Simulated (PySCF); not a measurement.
**The 16-electron isoelectronic series, spin-free X2C**

Calculated with PySCF 2.14 from differences of total energies of unrestricted determinants, without spin-orbit coupling. Each ion has its own even-tempered basis scaled to its charge (16s13p4d4f for the first); frozen: 1s2. Ionisation energies in eV.

```
  ion      configuration      UHF      LDA      PBE     PBE0   r2SCAN  MP2 (outer shells)  CCSD (outer shells)  NIST (with spin-orbit, Breit and QED)
Es⁸³⁺  [Ne] 3s2 3p4 (3P)  12348.0  12349.8  12352.7  12352.0  12352.1             12349.6              12349.6                        11930 ± 190 (t)
Fm⁸⁴⁺  [Ne] 3s2 3p4 (3P)  12653.4  12655.1  12658.0  12657.4  12657.5             12654.8              12654.9                        12220 ± 200 (t)
Md⁸⁵⁺  [Ne] 3s2 3p4 (3P)  12963.3  12964.9  12967.9  12967.3  12967.4             12964.8              12964.8                        12500 ± 220 (t)
No⁸⁶⁺  [Ne] 3s2 3p4 (3P)  13277.8  13279.3  13282.4  13281.8  13281.9             13279.3              13279.4                        12800 ± 240 (t)
Lr⁸⁷⁺  [Ne] 3s2 3p4 (3P)  13596.9  13598.4  13601.5  13600.9  13601.0             13598.4              13598.4                        13090 ± 250 (t)
Db⁸⁹⁺  [Ne] 3s2 3p4 (3P)  14249.1  14250.5  14253.8  14253.1  14253.3             14250.6              14250.6                        13700 ± 300 (t)
Sg⁹⁰⁺  [Ne] 3s2 3p4 (3P)  14582.4  14583.7  14587.0  14586.4  14586.6             14583.9              14583.9                        14000 ± 300 (t)
Bh⁹¹⁺  [Ne] 3s2 3p4 (3P)  14920.5  14921.7  14925.1  14924.5  14924.7             14922.1              14922.1                        14300 ± 300 (t)
Hs⁹²⁺  [Ne] 3s2 3p4 (3P)  15263.4  15264.6  15268.1  15267.4  15267.7             15265.0              15265.0                        14600 ± 400 (t)
```

**Question.** Interpolate the row of Rf⁸⁸⁺.

**Answer.** configuration [Ne] 3s2 3p4 (3P); UHF 13920.6; LDA 13922.1; PBE 13925.3; PBE0 13924.7; r2SCAN 13924.8; MP2 (outer shells) 13922.2; CCSD (outer shells) 13922.2; NIST (with spin-orbit, Breit and QED) 13400 ± 300 (t).

Each ion has its own basis, which adds noise of up to about 0.1 % along the series.

NIST values marked (s) are semi-empirical, (t) theoretical. Open shells are high-spin determinants of the terms that Hund's rules give; for the heavier ions, far from LS coupling, these are not the ground levels.

Spin-orbit coupling of the open shells is absent from the calculated values and included in NIST's; it grows fast with Z.
